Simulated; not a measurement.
Isolated molecules relaxed with PBE0-D4/def2-TZVP; ΔE leaves out vibrations. CCSD(T)/CBS adds triple-zeta CCSD(T) − MP2 to the extrapolated MP2 energy (def2 sets, frozen cores). DFT in def2-TZVPP. B3LYP here is the variant with VWN-RPA as its local correlation; programs differ in this. For Br outer-core shells are correlated without core-valence functions, which leaves a few kJ/mol of doubt a bond. Scalar relativity is left out up to krypton. One conformer a species, not always the lowest.

Reaction (substitution at a C–N bond): `CNBCBr` + `C=C1C=C1O` → `C=C1C=C1OC` + `NBCBr`

`CNBCBr`:

```xyz
12

C    -0.293    0.834   -1.365
N    -0.990   -0.036   -0.447
B    -0.492   -0.715    0.655
C     1.032   -0.673    1.066
Br    1.186    0.827    2.321
H    -0.357    0.467   -2.394
H    -0.705    1.847   -1.338
H     0.759    0.901   -1.092
H    -1.980   -0.094   -0.622
H    -1.269   -1.342    1.317
H     1.749   -0.468    0.274
H     1.358   -1.547    1.625
```

`C=C1C=C1O`:

```xyz
9

C    -0.559    0.883   -1.270
C    -0.071   -0.003   -0.409
C     0.478   -1.298   -0.069
C     0.316   -0.416    0.892
O     0.442   -0.149    2.176
H    -0.871    1.865   -0.939
H    -0.655    0.644   -2.321
H     0.787   -2.274   -0.402
H     0.132    0.748    2.341
```

`C=C1C=C1OC`:

Cartesian coordinates in Å:
```
C 0.623 0.407 -1.938
C 0.073 0.833 -0.805
C -0.526 1.857 0.023
C -0.384 0.649 0.528
O -0.559 -0.142 1.555
C -0.103 -1.483 1.360
H 0.759 1.076 -2.777
H 0.947 -0.620 -2.044
H -0.847 2.879 0.120
H -0.345 -2.020 2.274
H -0.615 -1.939 0.511
H 0.976 -1.496 1.194
```

`NBCBr`:

Z-matrix (Å, degrees):
```
C
B 1 1.573
Br 1 1.953 2 114.8
H 1 1.091 2 111.5 3 -120.2
H 1 1.091 2 111.5 3 120.2
N 2 1.380 1 122.7 3 0.0
H 2 1.200 1 117.7 3 -180.0
H 6 1.009 2 121.6 1 0.1
H 6 1.005 2 123.6 1 -179.9
```

| level | ΔE (kJ/mol) | difference from CCSD(T)/CBS |
| --- | --- | --- |
| PBE0-D4 | 1.7 | 0.7 |
| PBE | 0.8 | -0.2 |
| r2SCAN | -2.7 | -3.7 |
| PBE0 | 1.3 | 0.3 |
| B3LYP | -2.9 | -3.9 |
| HF/def2-TZVPP | -6.0 | -7.0 |
| SCS-MP2/def2-TZVPP | 0.2 | -0.8 |
| CCSD(T)/def2-TZVPP | 0.6 | -0.4 |
| HF/def2-QZVPP | -5.9 | -6.9 |
| MP2/def2-QZVPP | 1.9 | 0.9 |
| CCSD(T)/CBS | 1.0 | 0 |

Largest T1 diagnostic among the species: 0.013.

In def2-TZVPP, CCSD(T) changes the Hartree–Fock value by +6.6 kJ/mol (the triples alone add −0.1 kJ/mol) and MP2 changes it by +7.6 kJ/mol.

CCSD(T)/CBS has its own doubt, a few kJ/mol and more with outer-core shells, so smaller differences from it don't rank the levels.

Wall times of runs on species here (9 to 12 atoms): PBE0-D4/def2-TZVPP single point (4 runs), 2.4 to 4 s each; MP2/def2-QZVPP single point (4 runs), 19 to 40 s each; PBE0-D4/def2-TZVP relaxation (4 runs), 21 to 52 s each; PBE0-D4/def2-TZVP vibrational analysis (2 runs), 82 s to 1.9 min each; CCSD(T)/def2-TZVPP single point (4 runs), 92 s to 7.2 min each. They ran on 2 to 4 threads of Arm Neoverse V1 or Arm Neoverse V2 (where recorded). Some hosts were shared with other jobs. The program was a development build.
